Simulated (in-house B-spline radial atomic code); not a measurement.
Ionisation energies along the 58-electron series, configuration [Kr] 4d10 4f12, as differences of self-consistent energies. Dirac energy differences include first-order Breit, QED and recoil terms. NIST's values go from ground level to ground level; the uncertainty of those that are theory runs from under 0.1 % in few-electron ions to several per cent in heavy many-electron ones. Computed with an all-electron radial atomic-structure program (B-spline basis): Dirac-Hartree-Fock, average of the configuration, finite nuclei.

```csv
ion,configuration after,ionisation energy (eV),IE/(q+1)² (eV),Breit and QED recoil part (eV),tabulated value (eV),computed minus tabulated (eV)
Re17+,[Kr] 4d10 4f11,425.3,1.3125,0.056492,429,-3.7
Os18+,[Kr] 4d10 4f11,?,?,?,?,?
Ir19+,[Kr] 4d10 4f11,515.9,1.2897,0.045345,510,5.9
Pt20+,[Kr] 4d10 4f11,564.0,1.2788,0.037411,550,14.0
Au21+,[Kr] 4d10 4f11,?,?,?,?,?
Hg22+,[Kr] 4d10 4f11,665.5,1.2581,0.016645,650,15.5
Tl23+,[Kr] 4d10 4f11,719.0,1.2483,0.0037495,700,19.0
Pb24+,[Kr] 4d10 4f11,774.3,1.2389,-0.010884,750,24.3
Bi25+,[Kr] 4d10 4f11,?,?,?,?,?
Po26+,[Kr] 4d10 4f11,890.2,1.2211,-0.045509,870,20.2
At27+,[Kr] 4d10 4f11,950.7,1.2127,-0.065576,920,30.7
Rn28+,[Kr] 4d10 4f11,1013.1,1.2046,-0.08756,980,33.1
Fr29+,[Kr] 4d10 4f11,1077.2,1.1969,-0.11147,1040,37.2
Ra30+,[Kr] 4d10 4f11,1143.0,1.1894,-0.13736,1110,33.0
Ac31+,[Kr] 4d10 4f11,1210.6,1.1822,-0.16527,1170,40.6
Th32+,[Kr] 4d10 4f11,1279.9,1.1753,-0.19529,1240,39.9
```

Problem. Fill in the row of Os18+.

Solution. ionisation energy (eV): 469.6; IE/(q+1)² (eV): 1.301; Breit and QED recoil part (eV): 0.051693; tabulated value (eV): 470; computed minus tabulated (eV): -0.4.

Problem. Fill in the row of Au21+.

Solution. ionisation energy (eV): 613.8; IE/(q+1)² (eV): 1.2683; Breit and QED recoil part (eV): 0.027854; tabulated value (eV): 600; computed minus tabulated (eV): 13.8.

Problem. Fill in the row of Bi25+.

Solution. ionisation energy (eV): 831.3; IE/(q+1)² (eV): 1.2298; Breit and QED recoil part (eV): -0.027289; tabulated value (eV): 810; computed minus tabulated (eV): 21.3.

Where a p, d or f electron is removed, the computed value is a mean over both j, so part of the spin-orbit splitting enters the gap to the tabulated one, beside averaging over terms, missing correlation and the tabulated value's own uncertainty.

Cost: 32 timed runs behind this took 0.56 to 2 s of wall time each (median 0.97 s), on one thread (processor not recorded).
